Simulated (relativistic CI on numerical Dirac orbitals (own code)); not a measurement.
## Calculated levels, Md94+

These numbers are calculated, not measured: Dirac-Coulomb-Breit CI, orbitals from a KLI potential per configuration, model QED (radiative potential, 1s self-energy scaled to tabulated hydrogen-like ionisation energies), unscaled Slater integrals (own radial code, finite nucleus).

Configuration list (outside the closed core 1s2): 2s²2p³, 2s2p⁴, 2p⁵, 2s²2p²3s, 2s²2p²3p, 2s²2p²3d, 2p⁴3s, 2p⁴3p, 2p⁴3d, 2s2p³3s, 2s2p³3p, 2s2p³3d, 2s²2p²4s, 2s²2p²4p, 2s²2p²4d, 2s²2p²4f, 2s²2p3s², 2s²2p3s3p, 2s²2p3s3d, 2s²2p²5s, 2s²2p3p², 2s²2p²5p, 2s²2p²5d, 2s²2p²5f, 2s²2p²5g, 2s²2p3p3d, 2s2p³4s, 2s2p²3s², 2s²2p3d², 2s2p³4p, 2s2p³4d, 2s2p³4f, 2s2p²3s3p, 2s2p²3s3d, 2s2p²3p², 2s2p²3p3d. Levels of other configurations are missing.

```
No.      Configuration  Term    J   E (Ry)    %  Next component (%)  Landé g
 41          2p²(1D)3p   ²P°  1/2  1795.47   38              29 ⁴P°    1.537
 42          2p²(3P)3p   ²D°  3/2  1795.78   51              29 ²P°    1.068
 43          2p²(1D)3p   ²F°  7/2  1795.93   66              34 ⁴D°    1.181
 44          2p²(1S)4d    ²D  3/2  1798.76   44               31 ⁴F    0.782
 45          2p²(3P)3p   ⁴S°  3/2  1798.94   35              28 ²D°    1.412
 46          2p²(1D)3p   ²D°  5/2  1799.39   68              14 ²F°    1.140
 47          2p²(1D)3p   ²P°  1/2  1802.39   88               8 ⁴D°    0.557
 48          2p²(3P)3d    ⁴F  5/2  1805.99   50               40 ²F    0.925
 49          2p²(3P)3d    ⁴F  3/2  1806.18   43               26 ²P    0.910
 50          2p²(1D)3d    ²G  7/2  1807.12   58               25 ²F    0.958
 51          2p²(3P)3d    ⁴D  1/2  1807.16   76               16 ²P    0.305
 52          2p²(3P)3d    ²D  5/2  1808.28   36               30 ²F    1.091
 53          2p²(1D)3d    ²D  3/2  1809.00   48               24 ²P    1.060
 54          2p²(1D)3d    ²P  1/2  1810.24   40               28 ⁴P    1.438
 55          2p²(1S)4d    ²D  5/2  1812.35   35               16 ⁴D    1.180
 56          2p²(1S)4f   ²F°  5/2  1813.53   43              29 ⁴G°    0.841
 57          2p²(1S)4f   ²F°  7/2  1819.50   38              17 ²G°    1.128
 58  2s2p³(2P°)<3P°>3p    ⁴D  7/2  1833.48   41               19 ⁶P    1.357
 59  2s2p³(2P°)<3P°>3p    ²P  3/2  1835.21   30               26 ⁴P    1.445
 60          2p²(3P)3d    ⁴D  7/2  1836.27   37               32 ⁴F    1.294
 61          2p²(1D)3d    ²G  9/2  1836.76   66               34 ⁴F    1.136
 62  2s2p³(2P°)<3P°>3p    ⁴P  5/2  1837.10   33               24 ²D    1.360
 63          2p²(3P)3d    ²P  3/2  1837.59   41               20 ⁴P    1.299
 64          2p²(3P)3d    ²F  5/2  1837.61   43               24 ²D    1.077
 65  2s2p³(2P°)<3P°>3p    ²P  1/2  1838.14   42               25 ⁴P    1.299
 66          2p²(1D)3d    ²D  5/2  1839.26   38               31 ⁴P    1.271
 67          2p²(1D)3d    ²F  7/2  1839.52   72               14 ⁴F    1.107
 68          2p²(3P)3d    ²D  3/2  1840.81   58               26 ²P    0.932
 69          2p²(3P)3d    ²P  1/2  1841.02   53               38 ²S    1.287
 70  2s2p³(2P°)<3P°>3d   ⁴D°  5/2  1844.87   29              18 ⁴F°    1.188
 71  2s2p³(2P°)<1P°>3p    ²D  5/2  1845.47   34               28 ⁴P    1.240
 72  2s2p³(2P°)<3P°>3d   ²F°  7/2  1845.60   29              21 ⁴F°    1.156
 73  2s2p³(2P°)<3P°>3d   ⁴D°  3/2  1845.64   30              20 ⁶D°    1.281
 74  2s2p³(2P°)<3P°>3d   ⁴P°  1/2  1846.50   47              23 ⁶D°    2.070
 75  2s2p³(2P°)<1P°>3p    ²P  3/2  1847.61   39               22 ²D    1.209
 76  2s2p³(2D°)<3D°>3p    ⁴P  1/2  1848.25   36               30 ²P    1.691
 77  2s2p³(2P°)<1P°>3d   ²D°  3/2  1855.45   41              21 ⁴D°    0.876
 78  2s2p³(2P°)<1P°>3d   ²F°  5/2  1855.81   38              21 ⁴G°    0.902
 79  2s2p³(4S°)<3S°>3d   ⁴D°  1/2  1856.92   44              43 ²P°    0.593
 80  2s2p³(2P°)<3P°>3d   ⁴F°  9/2  1874.01   52              24 ⁶D°    1.287
 81  2s2p³(2P°)<3P°>3d   ²D°  5/2  1876.71   29              29 ⁴D°    1.287
 82  2s2p³(2P°)<3P°>3d   ⁴D°  7/2  1877.08   41              27 ²F°    1.267
 83  2s2p³(2P°)<3P°>3d   ²D°  3/2  1878.16   32              26 ²P°    1.166
 84  2s2p³(2P°)<3P°>3d   ²P°  1/2  1880.20   51              31 ⁴D°    0.809
 85  2s2p³(2P°)<1P°>3d   ²F°  7/2  1885.81   36              29 ⁴D°    1.155
 86  2s2p³(2P°)<1P°>3d   ²D°  5/2  1887.41   42              20 ⁴D°    1.134
 87  2s2p³(2P°)<1P°>3d   ²P°  3/2  1887.84   34              26 ²D°    1.242
 88          2p²(3P)5s    ⁴P  1/2  1979.78   45               33 ²S    1.988
 89          2p²(1S)5p   ²P°  1/2  1982.40   48              37 ⁴D°    0.651
 90          2p²(1S)5p   ²P°  3/2  2011.03   37              19 ⁴D°    1.323
 91          2p²(1S)5d    ²D  3/2  2012.77   44               31 ⁴F    0.789
 92          2p²(1S)5d    ²D  5/2  2019.58   38               17 ⁴D    1.190
 93          2p²(1S)5f   ²F°  5/2  2020.38   43              29 ⁴G°    0.847
 94          2p²(1S)5f   ²F°  7/2  2023.43   38              17 ²G°    1.133
 95          2p²(1S)5g    ²G  7/2  2023.52   42               27 ⁴H    0.879
 96          2p²(1S)5g    ²G  9/2  2025.30   39               17 ⁴F    1.102
 97          2p²(3P)3s    ⁴P  5/2  2120.75   66               34 ²D    1.401
 98          2p²(3P)3s    ²P  3/2  2122.07   55               33 ²D    1.122
 99          2p²(1S)3s    ²S  1/2  2128.76   66               22 ⁴P    1.957
100          2p²(3P)3p   ²D°  5/2  2135.80   37              25 ²F°    1.136
101          2p²(3P)3p   ⁴P°  3/2  2135.87   28              25 ²P°    1.390
102          2p²(1S)3p   ²P°  1/2  2143.31   73              18 ⁴D°    0.625
103  2s2p³(4S°)<5S°>3s   ⁶S°  5/2  2150.86   51              41 ⁴D°    1.610
104  2s2p³(2D°)<3D°>3s   ⁴D°  7/2  2154.00  100                        1.353
105  2s2p³(4S°)<5S°>3s   ⁴S°  3/2  2154.63   49              31 ⁴D°    1.442
106  2s2p³(2D°)<3D°>3s   ²D°  5/2  2157.66   76              22 ⁴D°    1.163
107  2s2p³(4S°)<5S°>3p    ⁶P  3/2  2164.03   41               20 ⁴D    1.697
108  2s2p³(2P°)<3P°>3s   ⁴P°  1/2  2164.08   86              14 ²P°    2.334
109  2s2p³(2D°)<3D°>3p    ⁴F  5/2  2164.88   29               26 ⁴P    1.297
110  2s2p³(2P°)<3P°>3s   ⁴P°  3/2  2166.67   55              44 ²P°    1.466
```

Energies count from the lowest computed level; ° marks odd parity. Percentages are summed over parent terms; the parents shown are those of the largest component, closed shells are left out there, and <> holds an intermediate term.

The mean weight of the leading LS term, summed over parents, in these 70 levels is 47 %, and that of the leading jj configuration (from the same eigenvectors) 98 %, so jj coupling describes them better and the LS labels are nominal.

At this charge energies of transitions that change n are usually good to better than 1 %, and those within a shell (Δn = 0) to a few per cent.

LS names give the leading component of a level, which can be under half, so a name can repeat, a term be missing and a line seem to break the LS rules.

The calculation behind this took 2.2 s on one thread (processor not recorded).
